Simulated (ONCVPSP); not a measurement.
# Cutoff test, indium, ONCV

| Item | Value |
| --- | --- |
| Element | In (Z = 49) |
| Generator | ONCVPSP 4.0.1 |
| Type | optimised norm-conserving Vanderbilt (ONCV) |
| Functional | PBE |
| Relativity | fully relativistic |
| Frozen core | [Kr] |
| Valence charge | 13 |
| Reference configuration | 4d10 5s2 (charge +1) |
| Partial waves | 5s: rc 1.90 bohr, ncon 4, nbas 7, qcut 3.3 1/bohr, 1 projector; p scattering state at 0.23 Ha: rc 2.00 bohr, ncon 5, nbas 9, qcut 4.1 1/bohr, 2 projectors, debl 3.7 Ha; 4d: rc 1.15 bohr, ncon 3, nbas 7, qcut 7.1 1/bohr, 1 projector |
| Local potential | polynomial inside 0.90 bohr (lpopt 5, dvloc0 0 Ha) |
| Core correction | none |

Open shells are filled in proportion to 2j + 1.

In the p channel the program set the typed energies aside and used 0.050, 3.750 Ha (j = l + 1/2; the other j can differ).

**Question.** For each optimised wave give the share of its norm inside rc, the residual kinetic energy above qcut (Ha) and the cutoffs (Ha) for errors of 10, 1, 0.1 and 0.01 mHa per electron.

**Answer.**

```json
{"wave": "5s", "norm inside rc": "0.261", "residual KE": "9.0e-04", "10 mHa": "3.6", "1 mHa": "5.5", "0.1 mHa": "16.7", "0.01 mHa": "33.9"}
{"wave": "p projector 1 j=3/2", "norm inside rc": "0.074", "residual KE": "1.2e-03", "10 mHa": "1.4", "1 mHa": "9.8", "0.1 mHa": "57.8", "0.01 mHa": "67.1"}
{"wave": "p projector 2 j=3/2", "norm inside rc": "0.113", "residual KE": "1.2e-01", "10 mHa": "68.6", "1 mHa": "82.7", "0.1 mHa": "90.4", "0.01 mHa": "109.4"}
{"wave": "p projector 1 j=1/2", "norm inside rc": "0.164", "residual KE": "2.0e-03", "10 mHa": "1.6", "1 mHa": "23.1", "0.1 mHa": "60.8", "0.01 mHa": "68.5"}
{"wave": "p projector 2 j=1/2", "norm inside rc": "0.117", "residual KE": "1.1e-01", "10 mHa": "69.0", "1 mHa": "82.8", "0.1 mHa": "90.5", "0.01 mHa": "109.7"}
{"wave": "4d j=5/2", "norm inside rc": "0.545", "residual KE": "2.1e-02", "10 mHa": "28.5", "1 mHa": "129.0", "0.1 mHa": "198.9", "0.01 mHa": "not reached"}
{"wave": "4d j=3/2", "norm inside rc": "0.557", "residual KE": "2.3e-02", "10 mHa": "29.7", "1 mHa": "131.0", "0.1 mHa": "203.1", "0.01 mHa": "not reached"}
```

The occupied waves need 131 Ha and 203 Ha for 1 and 0.1 mHa. Note: ghosts flagged at negative energy: s at -408.8 eV, p3/2 at -25.8 eV, p1/2 at -25.7 eV (a further GHOST(-) flag falls on a real empty level of the atom); no localised positive-energy state flagged. A true bound ghost makes a file unfit for plane-wave use. 4 of 4 tests not solved or not reliable.

Timing: the ONCVPSP run behind this took 3.6 s (wall time) on one thread (processor not recorded).
